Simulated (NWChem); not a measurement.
```
                 SMILES    formula  geometry optimised at
-  --------------------  ---------  ---------------------
A   [F][Al]([CH]=C)[Cl]  C2H3AlClF    PBE-D3(BJ)/def2-SVP
B           N[SiH](OC)O   CH7NO2Si          PBE0/def2-SVP
C  [NH2][GeH]([NH2])[F]    GeN2H5F          PBE0/def2-SVP
D            C#CC(=C)Br     C4H3Br          PBE0/def2-SVP
```

Task: Rank by dipole moment, lowest first, as NWChem gives it at PBE/cc-pVDZ. Flexible species stand in one conformer each, which need not be the lowest.

Result: B (0.83 D), D (1.21 D), C (1.94 D), A (2.44 D)
